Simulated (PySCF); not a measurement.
PySCF was given this input:
```python
from pyscf import gto, scf, mp

mol = gto.M(
    atom='''
C     0.66801280   -0.25106413    0.02041584
C    -0.56330933    0.12414455   -0.01579794
H     1.64284906    0.17713737    0.03734254
H    -0.88995141    1.16819846   -0.04069879
H    -1.38111845   -0.58381835   -0.02435116
''',
    basis='6-31g*',
    spin=1,
    verbose=4,
)

mf = scf.UHF(mol)
mf.kernel()

pt = mp.MP2(mf, frozen=2)
pt.kernel()
print('E(MP2) = %.10f' % pt.e_tot)
```

### Question
Estimate the number of basis functions that MP2/6-31G* run with PySCF returns for this input.

### Answer
34

### Question
What SCF-reference dipole moment does MP2/6-31G* give?

### Answer
0.54 D

### Question
Estimate the MP2 correlation energy that MP2/6-31G* returns for this input.

### Answer
-0.2131 Eh

### Question
What is the computed nuclear repulsion energy (MP2/6-31G*)?

### Answer
28.7406 Eh

### Question
Give the SCF-reference Mulliken (on the basis functions themselves) charges in atom order at the level MP2/6-31G*.

### Answer
C1 -0.17, C2 -0.41, H3 0.20, H4 0.18, H5 0.19

### Question
Estimate the total energy that MP2/6-31G* returns for this input.

### Answer
-77.600825 Ha

These values belong to the state on which the SCF converged, which isn't shown to be the lowest.
